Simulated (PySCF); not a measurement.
Compound: C₇H₇F₃S.
Structure used (GFN2-xTB), in Å, numbered top down from 1:
```
atom  x, y, z in Å
C1     2.4926   -1.0931   -1.4441
C2     1.6844   -0.4651   -0.8223
C3     0.7022    0.3097   -0.1125
C4     1.1080    0.5324    1.3338
S5     0.3153    1.9474   -0.9473
C6    -1.3409    1.2162   -0.6621
C7    -0.7527   -0.1608   -0.3638
C8    -1.4398   -0.9357    0.7470
F9    -0.7288   -2.0015    1.1433
F10   -2.6316   -1.4029    0.3359
F11   -1.6867   -0.2076    1.8447
H12    3.2075   -1.6524   -1.9697
H13    0.3877    1.1644    1.8472
H14    1.1885   -0.4191    1.8573
H15    2.0790    1.0227    1.3567
H16   -1.8203    1.6829    0.1974
H17   -1.9903    1.2740   -1.5316
H18   -0.7831   -0.8053   -1.2484
```

Theory: PBE0/pcSseg-1 in PySCF (dipole) on a GFN2-xTB geometry, gas phase.

Masses are those of the commonest isotopes; rigid-rotor values at the optimised geometry. The values belong to one conformer with, in the numbering `[CH:1]#[C:2][C@@:3]1([CH3:4])[S:5][CH2:6][C@@H:7]1[C:8]([F:9])([F:10])[F:11]`, C2–C3–S5–C6 129°, C3–S5–C6–C7 -14°, S5–C6–C7–C8 142°, C2–C3–C7–C6 -132°.

(1) What are A, B and C (MHz)?

(2) What kind of rotor is it?

(3) Is it planar, by Δ = Ic − Ia − Ib?

(4) Give the other two planar moments, Paa and Pbb, and the rms extents of the mass along the axes.

(5) Where do the levels up to J = 2 lie, in MHz?

(6) Which lines would a microwave search look for?

(7) Estimate the classical rotational partition function at 10 K, 25 K and 500 K.

Results:

(1) Ia = 367.80, Ib = 635.31, Ic = 773.44 u·Å²; 505379 MHz·u·Å²/I gives A = 1374, B = 795.5, C = 653.4 MHz.

(2) An asymmetric top. Ray's parameter κ = (2B − A − C)/(A − C) = -0.606; −1 is the prolate and +1 the oblate limit.

(3) Not planar: Δ = Ic − Ia − Ib = -229.67 u·Å². For a rigid frame Δ = −2 Σ m c², so Σ m c² = 114.84 u·Å² lies off the ab plane: 20.19 from hydrogen and 94.65 from heavier atoms. The atom farthest from that plane is 2.27 Å away.

(4) Paa = Σ m a² = (Ib + Ic − Ia)/2 = 520.47 and Pbb = Σ m b² = (Ia + Ic − Ib)/2 = 252.97 u·Å². With the mass M = 180.02 u, the rms extents √(P/M) along a, b and c are 1.70, 1.19, 0.80 Å.

(5) Above 0(0,0):
J = 1: 1(0,1) 1449, 1(1,1) 2027, 1(1,0) 2170
J = 2: 2(0,2) 4324, 2(1,2) 4783, 2(1,1) 5209, 2(2,1) 6945, 2(2,0) 6968

(6) The dipole components are |μa| = 0.47 D, |μb| = 0.00 D, |μc| = 0.43 D. Intensities carry the squares of the components, which stand as 1.00 : 0.00 : 0.81 (a : b : c). Some lines, for components of 0.1 D or more:

| type | branch | J(Ka,Kc) | MHz | lower level (cm⁻¹) |
| --- | --- | --- | --- | --- |
| c | Q | 4(2,3) ← 4(1,3) | 1290 | 0.526 |
| a | R | 2(1,2) ← 1(1,1) | 2756 | 0.068 |
| c | Q | 4(3,2) ← 4(2,2) | 3006 | 0.580 |
| a | R | 2(1,1) ← 1(1,0) | 3040 | 0.072 |
| c | Q | 3(3,1) ← 3(2,1) | 3150 | 0.380 |
| c | R | 2(1,1) ← 1(0,1) | 3760 | 0.048 |
| a | R | 3(1,3) ← 2(1,2) | 4120 | 0.160 |
| a | R | 3(2,1) ← 2(2,0) | 4435 | 0.232 |
| c | R | 3(1,2) ← 2(0,2) | 5430 | 0.144 |
| a | R | 4(1,4) ← 3(1,3) | 5472 | 0.297 |
| a | R | 4(0,4) ← 3(0,3) | 5594 | 0.286 |
| a | R | 4(3,1) ← 3(3,0) | 5850 | 0.486 |
| a | R | 4(1,3) ← 3(1,2) | 6026 | 0.325 |
| a | R | 5(1,5) ← 4(1,4) | 6810 | 0.479 |
| a | R | 5(2,4) ← 4(2,3) | 7193 | 0.569 |
| a | R | 5(3,3) ← 4(3,2) | 7302 | 0.680 |
| a | R | 5(3,2) ← 4(3,1) | 7349 | 0.681 |
| c | R | 5(1,4) ← 4(0,4) | 9076 | 0.473 |
| c | R | 5(2,4) ← 4(1,4) | 9888 | 0.479 |
| c | R | 4(4,0) ← 3(3,0) | 10345 | 0.486 |
| c | R | 5(4,2) ← 4(3,2) | 11808 | 0.680 |
| c | R | 5(5,1) ← 4(4,1) | 13095 | 0.831 |

(7) Point group C1, symmetry number σ = 1; q = (√π/σ)·√((kT/h)³/(ABC)), k/h = 20836.6 MHz/K: 6310 at 10 K, 24900 at 25 K, 2230000 at 500 K.

GFN2-xTB frequencies: not computed here. These are rigid-rotor constants of the computed structure; measured ground-state constants (B0) also hold zero-point vibration. A rigid rotor knows nothing of internal rotation, which can split or shift real lines.

Time: 40 s wall. Hardware: an x86-64 server with one thread, shared host. This is the PBE0/pcSseg-1 job that gave the dipole, with the shieldings it also computed.
